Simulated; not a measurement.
Ideal-gas functions of C₂H₂Cl₂Sn, SMILES `C#[C][SnH]([Cl])[Cl]` at 400 K and 1 bar, from a frequency run at PBE0-D4/def2-TZVP.

Molar mass 215.66 g/mol, point group Cs (symmetry number 1), electronic degeneracy 1, moments of inertia 290.387, 302.535, 499.167 u Å². Harmonic wavenumbers (cm⁻¹, unscaled): 78, 94, 115, 247, 255, 380, 386, 468, 574, 578, 737, 739, 2006, 2156, 3460.

Use S(trans) = R[1.5 ln M + 2.5 ln T − 1.1517]; rotational temperatures θ = 24.2544 K / I; S(rot) = R[ln(√π/σ · √(T³/θAθBθC)) + 1.5]; for each mode x = 1.438777 ν̃/T, S = R[x/(eˣ − 1) − ln(1 − e⁻ˣ)] and H = RT x/(eˣ − 1); 1 cm⁻¹ = 0.0119627 kJ/mol; R = 8.31446 J/(mol·K).

By hand: the entropy, in J/(mol·K).

Translation 182.0. Rotation: θ = 0.0835, 0.0802, 0.0486 K, giving 125.3. Vibration, mode by mode: 18.91, 17.37, 15.71, 9.57, 9.32, 6.33, 6.22, 4.90, 3.62, 3.58, 2.28, 2.27, 0.05, 0.03, 0.00, in all 100.2. Electronic 0.0. Sum 407.5 J/(mol·K).

By hand: H − E and G − E in kJ/mol, counted from the electronic energy.

Zero-point energy ½ × 12273 × 0.0119627 = 73.4; thermal vibration 20.2; translation, rotation and pV give 4 RT = 13.3. H − E = 106.9 kJ/mol, and G − E = 106.9 − 400 × 407.5/1000 = -56.1 kJ/mol.

Vibration gives 25 % of the entropy, 52.0 J/(mol·K) of it from the modes under 150 cm⁻¹: soft modes count most, and the harmonic formula is weakest for them.

Wall-clock times of runs on this molecule (7 atoms): PBE0-D4/def2-TZVP relaxation, 15 s; PBE0-D4/def2-TZVP vibrational analysis, 94 s. They ran on 4 threads of Arm Neoverse V2. The hosts were shared with other jobs. The program was a development build.
